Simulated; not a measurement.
## Molecular dynamics of H10SSi3

input.yaml

```yaml
crystal:
  periodic: [false, false, false]
  atoms:
    - { symbol: Si, position_ang: [-0.8389, -0.5867, 0.4895] }
    - { symbol: S, position_ang: [0.1242, -2.4687, -0.8849] }
    - { symbol: H, position_ang: [-2.1706, -0.4873, -0.1141] }
    - { symbol: H, position_ang: [-1.2665, -1.562, 1.5576] }
    - { symbol: Si, position_ang: [0.8791, 0.437, 1.7028] }
    - { symbol: H, position_ang: [0.1113, -0.7982, -1.5544] }
    - { symbol: Si, position_ang: [-0.3928, 1.0017, -1.5258] }
    - { symbol: H, position_ang: [1.3714, -2.2822, -0.4706] }
    - { symbol: H, position_ang: [2.0416, 0.8074, 0.8898] }
    - { symbol: H, position_ang: [0.3011, 1.6413, 2.3054] }
    - { symbol: H, position_ang: [1.3553, -0.4147, 2.7998] }
    - { symbol: H, position_ang: [0.3715, 1.4228, -2.7113] }
    - { symbol: H, position_ang: [-1.7933, 1.2093, -1.925] }
    - { symbol: H, position_ang: [-0.0935, 2.0804, -0.5589] }
magnetization:
  spin_polarized: true
basis:
  gaussian: { orbitals: STO-3G }
hamiltonian:
  xc: pbe
md:
  timestep: 0.5
  n_steps: 150
  ensemble: nve
  temperature: 600.0
  initial_velocities: maxwell_boltzmann
  seed: 726488
```

Launched with:

```bash
$ dft run input.yaml --threads 1 --pin off --max-ram 2048MiB --backend cpu --events-out ev --progress --plain --runs-dir out
```

It starts from a rough guess of a transition structure, not a stationary point.

Output, in part (one step line in 6, the closing report, with atoms numbered from 0):

```
md step     0: t =     0.00 fs  T =   600.0 K  F+E_penalty+E_count = -34214.47418308 eV  E_kin = 0.930672 eV  conserved = -34213.54351109 eV  (25 SCF iters)
md step     6: t =     3.00 fs  T =   402.2 K  F+E_penalty+E_count = -34214.16497746 eV  E_kin = 0.623869 eV  conserved = -34213.54110881 eV  (23 SCF iters)
md step    12: t =     6.00 fs  T =   575.3 K  F+E_penalty+E_count = -34214.43459577 eV  E_kin = 0.892406 eV  conserved = -34213.54219007 eV  (24 SCF iters)
md step    18: t =     9.00 fs  T =   835.7 K  F+E_penalty+E_count = -34214.83831989 eV  E_kin = 1.296194 eV  conserved = -34213.54212603 eV  (22 SCF iters)
md step    24: t =    12.00 fs  T =   994.5 K  F+E_penalty+E_count = -34215.08591592 eV  E_kin = 1.542561 eV  conserved = -34213.54335495 eV  (22 SCF iters)
md step    30: t =    15.00 fs  T =  1437.0 K  F+E_penalty+E_count = -34215.77649605 eV  E_kin = 2.228913 eV  conserved = -34213.54758347 eV  (23 SCF iters)
md step    36: t =    18.00 fs  T =  1456.2 K  F+E_penalty+E_count = -34215.80062570 eV  E_kin = 2.258714 eV  conserved = -34213.54191205 eV  (23 SCF iters)
md step    42: t =    21.00 fs  T =  1548.2 K  F+E_penalty+E_count = -34215.94327683 eV  E_kin = 2.401447 eV  conserved = -34213.54183013 eV  (22 SCF iters)
md step    48: t =    24.00 fs  T =  1881.5 K  F+E_penalty+E_count = -34216.46607515 eV  E_kin = 2.918389 eV  conserved = -34213.54768638 eV  (21 SCF iters)
md step    54: t =    27.00 fs  T =  1822.5 K  F+E_penalty+E_count = -34216.36858953 eV  E_kin = 2.826872 eV  conserved = -34213.54171797 eV  (21 SCF iters)
md step    60: t =    30.00 fs  T =  2012.0 K  F+E_penalty+E_count = -34216.66464456 eV  E_kin = 3.120832 eV  conserved = -34213.54381285 eV  (22 SCF iters)
md step    66: t =    33.00 fs  T =  1801.5 K  F+E_penalty+E_count = -34216.33689291 eV  E_kin = 2.794318 eV  conserved = -34213.54257510 eV  (24 SCF iters)
md step    72: t =    36.00 fs  T =  1878.2 K  F+E_penalty+E_count = -34216.45642916 eV  E_kin = 2.913324 eV  conserved = -34213.54310513 eV  (21 SCF iters)
md step    78: t =    39.00 fs  T =  1728.5 K  F+E_penalty+E_count = -34216.22142193 eV  E_kin = 2.681171 eV  conserved = -34213.54025060 eV  (22 SCF iters)
md step    84: t =    42.00 fs  T =  2208.6 K  F+E_penalty+E_count = -34216.97321448 eV  E_kin = 3.425757 eV  conserved = -34213.54745771 eV  (22 SCF iters)
md step    90: t =    45.00 fs  T =  2340.3 K  F+E_penalty+E_count = -34217.17351732 eV  E_kin = 3.630025 eV  conserved = -34213.54349206 eV  (21 SCF iters)
md step    96: t =    48.00 fs  T =  2399.0 K  F+E_penalty+E_count = -34217.26209894 eV  E_kin = 3.721064 eV  conserved = -34213.54103474 eV  (22 SCF iters)
md step   102: t =    51.00 fs  T =  2507.8 K  F+E_penalty+E_count = -34217.43971446 eV  E_kin = 3.889855 eV  conserved = -34213.54985954 eV  (22 SCF iters)
md step   108: t =    54.00 fs  T =  2111.4 K  F+E_penalty+E_count = -34216.81982491 eV  E_kin = 3.275059 eV  conserved = -34213.54476576 eV  (23 SCF iters)
md step   114: t =    57.00 fs  T =  1998.5 K  F+E_penalty+E_count = -34216.64349498 eV  E_kin = 3.099925 eV  conserved = -34213.54356969 eV  (23 SCF iters)
md step   120: t =    60.00 fs  T =  1661.3 K  F+E_penalty+E_count = -34216.11600921 eV  E_kin = 2.576834 eV  conserved = -34213.53917548 eV  (23 SCF iters)
md step   126: t =    63.00 fs  T =  2120.3 K  F+E_penalty+E_count = -34216.83743248 eV  E_kin = 3.288913 eV  conserved = -34213.54851908 eV  (23 SCF iters)
md step   132: t =    66.00 fs  T =  1745.8 K  F+E_penalty+E_count = -34216.24390094 eV  E_kin = 2.707950 eV  conserved = -34213.53595093 eV  (23 SCF iters)
md step   138: t =    69.00 fs  T =  2255.2 K  F+E_penalty+E_count = -34217.04572501 eV  E_kin = 3.498069 eV  conserved = -34213.54765606 eV  (22 SCF iters)
md step   144: t =    72.00 fs  T =  1888.2 K  F+E_penalty+E_count = -34216.46875607 eV  E_kin = 2.928839 eV  conserved = -34213.53991705 eV  (23 SCF iters)
md step   150: t =    75.00 fs  T =  2183.8 K  F+E_penalty+E_count = -34216.93153972 eV  E_kin = 3.387357 eV  conserved = -34213.54418304 eV  (24 SCF iters)
Total energy: -34216.93156791 eV, -1257.4490420514 hartree
Atom 0 at    -0.797503    -1.272432     1.298883 Å, force     1.032540    -2.970049    -2.631293 eV/Å
Atom 1 at     0.160442    -2.339217    -0.593489 Å, force    -0.979175     1.849593     1.291795 eV/Å
Atom 2 at    -2.225562    -1.089800     0.902371 Å, force     0.698142     0.641793     0.460723 eV/Å
Atom 3 at    -0.812563    -2.516491     2.163903 Å, force    -0.025054     1.259165    -0.367795 eV/Å
Atom 4 at     0.841570     0.142631     2.019051 Å, force    -1.183082     0.708339     0.752297 eV/Å
Atom 5 at    -1.126910     0.679699    -3.784364 Å, force     0.948181     1.812403     1.725233 eV/Å
Atom 6 at    -0.408528     1.759330    -2.862673 Å, force    -0.137548    -0.883605    -1.697612 eV/Å
Atom 7 at     0.213493    -1.226132    -1.464154 Å, force    -0.175357    -0.700651     0.935177 eV/Å
Atom 8 at     1.867499     0.416454     1.058770 Å, force     0.431103    -0.298050    -0.509246 eV/Å
Atom 9 at     0.501444     1.478069     2.524502 Å, force    -0.336996    -0.286988    -0.146496 eV/Å
Atom 10 at     1.331863    -0.563111     3.172597 Å, force     0.536267    -0.193539     0.212706 eV/Å
Atom 11 at    -0.453681     3.101876    -3.434055 Å, force    -0.143348    -0.267185    -0.320902 eV/Å
Atom 12 at    -0.906380     1.989267    -1.526376 Å, force    -0.341415    -0.551747     0.246122 eV/Å
Atom 13 at     1.016875     1.427183    -2.777851 Å, force    -0.324257    -0.119478     0.049290 eV/Å
Dipole moment:    -0.134253     0.312501     0.158678 e Å
```

All steps were run. The conserved energy stayed within 0.54 meV per atom of its start (net change -0.048 meV per atom), so the integration is sound. The system heated up, since it started high on the potential surface and ran downhill. A run of 0.075 ps of so small a system gives no equilibrium averages. The orbitals stay closed-shell, which can raise the energy where a bond breaks towards radicals; this wasn't checked here. Limits of this set-up: minimal basis.

The step under study would form Si1–Si7, S2–H6 and break Si1–S2, H6–Si7. These pairs go: Si1–Si7 2.60 → 5.16 Å, S2–H6 1.80 → 4.58 Å, Si1–S2 2.52 → 2.37 Å, H6–Si7 1.87 → 1.59 Å. In the last frame they stand as before the step (other bonds may differ from the relaxed reactants and products). It ends as H4Si + H6SSi2. Pairs count as bonded within 1.25 times the sum of covalent radii (0.12 Å more for H–H).

Last frame:

```xyz
14
Properties=species:S:1:pos:R:3
Si -0.797 -1.272 1.299
S 0.160 -2.339 -0.594
H -2.226 -1.090 0.902
H -0.813 -2.517 2.164
Si 0.842 0.143 2.019
H -1.127 0.680 -3.784
Si -0.408 1.759 -2.863
H 0.213 -1.226 -1.464
H 1.867 0.416 1.059
H 0.501 1.478 2.525
H 1.332 -0.563 3.173
H -0.454 3.102 -3.434
H -0.906 1.989 -1.526
H 1.017 1.427 -2.778
```

The run took 10 min on 1 thread of Arm Neoverse V1, with other jobs on the host, peak memory 0.13 GiB.
